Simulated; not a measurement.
The numbers below are computed, except where a source is named.
Q: Valence configurations of Am3+ (all share [Rn]). Code: a radial shooting solver on a logarithmic mesh with Libxc functionals. Model: scalar-relativistic Kohn-Sham, SCAN, spin-polarised, spherical densities, finite nucleus; open shells are filled with parallel spins first (spin-orbit coupling, left out, can overturn this in heavy ions); meta-GGA in the generalised Kohn-Sham scheme; Fermi nuclear charge, rms radius 5.9048 fm. Order these by energy: 5f4 7p2; 5f5 7p1; 5f4 7s1 7p1; 5f3 6d2 7p1; 5f6; 5f5 6d1; 5f5.5 6d0.5; 5f4.5 6d0.5 7p1.

A: From the lowest, in eV above it: 5f6 0.000; 5f5.5 6d0.5 3.984; 5f5 6d1 8.521; 5f5 7p1 16.814; 5f4.5 6d0.5 7p1 22.469; 5f4 7s1 7p1 30.785; 5f4 7p2 38.472; 5f3 6d2 7p1 43.298. NIST lists [Rn] 5f6 as the ground configuration; this level of theory agrees among the configurations tried. The energies are those of spherical high-spin densities, not of single terms. No valid solution was reached for [Rn] 5f5 7s1; [Rn] 5f2 7s2 7p2.

Cost: 10 timed runs behind this (2 unconverged or failed) lasted 0.38 to 0.77 s of wall time each (median 0.48 s), on one thread (processor not recorded).
